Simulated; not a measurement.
# Worked example: CH3F + CH8O2Si2 → CH3FO + SiH(CH3)(OH)(SiH3)

Species: CH3F `CF`, singlet; CH8O2Si2 `C[SiH](O)[SiH2]O`, singlet; CH3FO `OCF`, singlet; SiH(CH3)(OH)(SiH3), singlet. The partners trade H for OH: C–H and Si–OH bonds give way to C–OH and Si–H.

Shapes, held fixed at every level: PBE0-D4/def2-TZVP. Flexible molecules stand in one conformer, not always the lowest. Programs: an electronic-structure code. Electronic energies: no zero-point or thermal term.

At CCSD(T)/CBS estimate; 1 Eh = 2625.50 kJ/mol:

```
           species  energy (Eh)
              CH3F  -139.634611
          CH8O2Si2  -771.472932
             CH3FO  -214.812543
SiH(CH3)(OH)(SiH3)  -696.247023
```

Q: Work out ΔE of the reaction at this level.

A: 
1. Products less reactants: (-214.812543) + (-696.247023) − [(-139.634611) + (-771.472932)] = 0.047977 Eh = +126.0 kJ/mol.

Other levels give +110.5 (PBE-D4/def2-TZVPP) to +123.5 kJ/mol (B2PLYP/def2-TZVPP). No measured value is set beside it here. The CBS estimate extrapolates MP2 from def2-TZVPP and def2-QZVPP and adds CCSD(T) − MP2 in the triple-zeta set, cores frozen.

Timing: 23 of the runs behind this (inputs of 5 to 13 atoms) needed 0.7 s to 4.4 min of wall time each (median 5 s), on 2 to 4 threads of Arm Neoverse V2 (where recorded). Some hosts were shared, so the times are rough. The program was a development build.
